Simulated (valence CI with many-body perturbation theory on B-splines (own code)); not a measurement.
**Hyperfine factors and g values of Cm⁵⁵⁺**

Calculated by relativistic CI+MBPT: five valence electrons over a frozen Dirac-Fock core [Kr], a basis of 7 s, 7 p, 8 d, 6 f, 4 g, 1 h functions for each j, with the one-electron correlation potential Σ1 (screened to all orders), the two-electron term Σ2, the three-electron term Σ3, Breit, model QED; selected single and double excitations, second order for the rest (own B-spline code, finite nucleus).

The last digits are not significant, and no measured levels were compared; by estimate large intervals hold to a few tenths of a per cent, small ones and those within an open d or f shell to about a per cent. The list stops below the first excitations out of the core. Only levels of the ground parity were solved; by the run's estimate the other parity begins above the list, which can be wrong where configurations are misplaced.

A/g_I is the dipole constant over the nuclear g factor μ/I (μ in nuclear magnetons, uniformly magnetised nucleus), B/Q the quadrupole constant per barn. Both hold the static response of the core; the bare values leave it out. Large factors of s and p1/2 electrons are usually good to 5 to 10 %; those of open d and f shells near neutrality can be off by tens of per cent, and small factors of p3/2, d and f electrons come from cancelling terms and can be off by a factor of two or in sign, in half-filled shells by more. B is blank for J = 1/2, where it vanishes, and for nearly pure S terms. Energies count from the lowest level.

Levels are named by their leading jj configuration (3d3/2^4 stands for four electrons in 3d with j = 3/2), which in mixed levels can hold well under half, so a name can repeat and another be missing. Letters in brackets count levels of one name in rising energy.

| Level | E (cm⁻¹) | g | A/g_I (MHz) | A/g_I bare | B/Q (MHz/b) | B/Q bare |
| --- | --- | --- | --- | --- | --- | --- |
| (4d3/2^4 4d5/2) J=5/2 | 0 | 1.234 | 26700 | 28000 | 58700 | 56400 |
| (4d3/2^3 4d5/2^2) J=5/2 [a] | 514670 | 1.323 | 13900 | 15800 | 18400 | 17500 |
| (4d3/2^3 4d5/2^2) J=7/2 [a] | 566080 | 1.170 | 30400 | 31300 | 68000 | 65800 |
| (4d3/2^3 4d5/2^2) J=3/2 [a] | 574230 | 1.119 | 41600 | 42200 | 51900 | 50200 |
| (4d3/2^3 4d5/2^2) J=11/2 | 576710 | 1.092 | 41600 | 42000 | -8850 | -9120 |
| (4d3/2^3 4d5/2^2) J=9/2 | 599560 | 1.129 | 36600 | 37200 | 65000 | 62800 |
| (4d3/2^3 4d5/2^2) J=5/2 [b] | 616980 | 1.121 | 38100 | 38600 | -6440 | -6130 |
| (4d3/2^3 4d5/2^2) J=7/2 [b] | 634740 | 1.058 | 46300 | 46500 | -76300 | -73800 |
| (4d3/2^3 4d5/2^2) J=1/2 | 637380 | 1.715 | -26400 | -22000 |  |  |
| (4d3/2^3 4d5/2^2) J=3/2 [b] | 719480 | 0.808 | 74700 | 73200 | -72500 | -70200 |
| (4d3/2^2 4d5/2^3) J=5/2 [a] | 1074300 | 1.342 | 7870 | 9760 | 2330 | 2270 |
| (4d3/2^2 4d5/2^3) J=7/2 [a] | 1116500 | 1.210 | 25900 | 27000 | -1410 | -1370 |
| (4d3/2^2 4d5/2^3) J=11/2 | 1122500 | 1.095 | 40200 | 40600 | 571 | 579 |
| (4d3/2^2 4d5/2^3) J=9/2 [a] | 1129300 | 1.143 | 34200 | 34900 | -3730 | -3620 |
| (4d3/2^2 4d5/2^3) J=1/2 [a] | 1148100 | 0.413 | 127000 | 123000 |  |  |
| (4d3/2^2 4d5/2^3) J=13/2 | 1149400 | 1.069 | 43700 | 43900 | -13.3 | 11.8 |
| (4d3/2^2 4d5/2^3) J=3/2 [a] | 1157200 | 1.158 | 33000 | 33800 | 308 | 255 |
| (4d3/2^2 4d5/2^3) J=5/2 [b] | 1160600 | 1.020 | 49700 | 49600 | -3870 | -3700 |
| (4d3/2^2 4d5/2^3) J=9/2 [b] | 1188200 | 1.103 | 39400 | 39800 | 859 | 835 |
| (4d3/2^2 4d5/2^3) J=7/2 [b] | 1197600 | 0.983 | 54500 | 54200 | -2060 | -1980 |
| (4d3/2^2 4d5/2^3) J=3/2 [b] | 1204200 | 0.866 | 68700 | 67600 | 3830 | 3780 |
| (4d3/2^2 4d5/2^3) J=5/2 [c] | 1204200 | 1.053 | 45500 | 45600 | 3140 | 2980 |
| (4d3/2^2 4d5/2^3) J=1/2 [b] | 1233200 | 1.738 | -38300 | -33900 |  |  |
| (4d3/2^2 4d5/2^3) J=7/2 [c] | 1237200 | 1.028 | 49000 | 49000 | 1810 | 1740 |
| (4d3/2^2 4d5/2^3) J=9/2 [c] | 1275700 | 1.103 | 39400 | 39800 | 10800 | 10500 |
| (4d3/2^2 4d5/2^3) J=3/2 [c] | 1337600 | 1.179 | 30200 | 31100 | -9300 | -9050 |
| (4d3/2^2 4d5/2^3) J=5/2 [d] | 1360300 | 1.176 | 30200 | 31100 | 8180 | 7950 |

Timing: the run behind this took 5.8 min on one thread of Intel Xeon Platinum 8259CL (Skylake/Cascade Lake). The host was shared, so the time is rough.
